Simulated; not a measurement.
A made-up structure of C3H5B, singlet:

```xyz
9
angstrom
B -0.8812 0.3890 0.0753
C -1.6538 -0.5790 0.6872
C 0.4914 0.5512 -0.3634
C 1.4740 -0.3446 -0.2527
H -2.3272 -1.2541 1.1502
H -1.5752 1.2867 -0.1115
H 0.7260 1.5053 -0.8274
H 2.4700 -0.1232 -0.6147
H 1.3187 -1.3191 0.1987
```

It is relaxed with PBE-D4/def2-SVP and then PBE0-D4/def2-TZVP. Atoms count as bonded within 1.22 times the sum of their covalent radii (H–H: 0.88 Å). The end point is not checked to be a true minimum.

Does its bonding change? (A judgement: the text doesn't fix the answer.)

The calculation gives: Yes. Formed: C2–H6; broken: B1–H6.

Where it ends: The first stage lowers the energy by 2.32 eV in 17 steps. It ends as C₃H₅B ([CH2][B][CH][CH2]):
B1  (-0.682, 0.238, 0.024)
C2  (-1.936, -0.024, 0.539)
C3  (0.696, 0.485, -0.540)
C4  (1.724, -0.298, -0.197)
H5  (-2.510, -0.901, 0.257)
H6  (-2.422, 0.632, 1.255)
H7  (0.858, 1.257, -1.290)
H8  (2.705, -0.195, -0.652)
H9  (1.610, -1.082, 0.545)
(Å)

Labels in which every atom is bracketed show which atoms are joined, not bond orders.

For scale, one of the runs: PBE0-D4/def2-TZVP relaxation, 154 basis functions, launched by `dft run in.yaml --threads 2 --pin off --events-out ev --progress --plain --max-ram 4352MiB`. Hardware: 2 CPU threads of an Intel Xeon Platinum 8259CL, shared host. Wall time about 43 s.
